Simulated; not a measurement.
`B[CH](C)[ZnH]` + `C[N](C)[GeH3]` → `C[N](C)[ZnH]` + `B[CH](C)[GeH3]`  (redistribution)

Computed with an electronic-structure code on PBE0-D4/def2-TZVP structures; ΔE is electronic, products minus reactants. CCSD(T)/CBS adds triple-zeta CCSD(T) − MP2 to the extrapolated MP2 energy (def2 sets, frozen cores). Functionals use def2-TZVPP. B3LYP here is the variant with VWN-RPA as its local correlation; programs differ in this. For Ge outer-core shells are correlated without core-valence functions, which leaves a few kJ/mol of doubt a bond. Scalar relativity is left out up to krypton.

| level | ΔE (kcal/mol) | difference from CCSD(T)/CBS |
| --- | --- | --- |
| r2SCAN-D4 | 2.5 | -0.1 |
| ωB97X-V | 2.4 | -0.2 |
| ωB97M-V | 3.2 | 0.6 |
| PBE | 2.6 | 0.0 |
| r2SCAN | 2.5 | -0.1 |
| PBE0 | 3.1 | 0.5 |
| B3LYP | 2.6 | 0.0 |
| MP2/def2-TZVPP | 2.7 | 0.1 |
| SCS-MP2/def2-TZVPP | 3.0 | 0.4 |
| CCSD/def2-TZVPP | 2.9 | 0.3 |
| HF/def2-QZVPP | 3.5 | 0.9 |
| MP2/def2-QZVPP | 2.3 | -0.3 |
| SCS-MP2/def2-QZVPP | 2.6 | 0.0 |
| HF/CBS(def2) | 3.5 | 0.9 |
| MP2/CBS(def2) | 2.1 | -0.5 |
| CCSD/CBS(def2) | 2.3 | -0.3 |
| CCSD(T)/CBS | 2.6 | 0 |

Largest T1 diagnostic among the species: 0.015.

CCSD(T)/CBS has its own doubt, a few kJ/mol and more with outer-core shells, so smaller differences from it don't rank the levels.

Wall-clock times of runs on species here (11 to 13 atoms): PBE0-D4/def2-TZVPP single point (4 runs), 2.6 to 3.6 s each; B97M-V/def2-TZVPP single point (2 runs), 8 to 12 s each; PBE0-D4/def2-TZVP relaxation (4 runs), 17 to 43 s each; CCSD(T)/def2-TZVPP single point (2 runs), 4.3 to 5 min each. They ran on 4 threads of Arm Neoverse V1 or Arm Neoverse V2. The hosts were shared, so the times are rough. The program was a development build.
